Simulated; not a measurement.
Spin states of OsH4, started square planar. Each multiplicity (1, 3, 5) was relaxed separately from this start (or a copy with other small noise):

```xyz
5

Os     0.0364     0.0429    -0.0160
H      1.7657    -0.0245     0.0544
H     -0.0131     1.7220    -0.0227
H     -1.7719     0.0014    -0.0350
H     -0.0171    -1.7418     0.0193
```

Charge 0. Energies are electronic, without zero-point terms. Only these multiplicities were tried. The multiplicity alone is fixed; the spatial state is the one that the search reached.

Give the order of the spin states from B3LYP (VWN5)/def2-TZVP with def2 ECPs (unrestricted).

Singlet < triplet < quintet. The singlet lies lowest; the triplet follows 20.3 kcal/mol above it.

```tsv
state	ΔE (kcal/mol)	<S²>	point group	bonding	Hessian
singlet	0.0	0.00	C4v	same bonds, four-coordinate with largest angles of 112° and 112°	minimum
triplet	20.3	2.01	Cs	same bonds, four-coordinate with largest angles of 141° and 124°	minimum
quintet	44.4	6.01	Cs	same bonds, four-coordinate with largest angles of 141° and 139°	minimum
```

- singlet: distances Os1–H2 1.574 Å, Os1–H3 1.574 Å, Os1–H4 1.574 Å, Os1–H5 1.574 Å; angles at Os1 72, 72, 72, 72, 112, 112°.
- triplet: distances Os1–H2 1.668 Å, Os1–H3 1.668 Å, Os1–H4 1.590 Å, Os1–H5 1.590 Å; angles at Os1 60, 67, 67, 124, 124, 141°.
- quintet: distances Os1–H2 1.688 Å, Os1–H3 1.681 Å, Os1–H4 1.654 Å, Os1–H5 1.681 Å; angles at Os1 71, 71, 110, 110, 139, 141°.

Spin–orbit coupling is left out, which matters for heavy atoms.
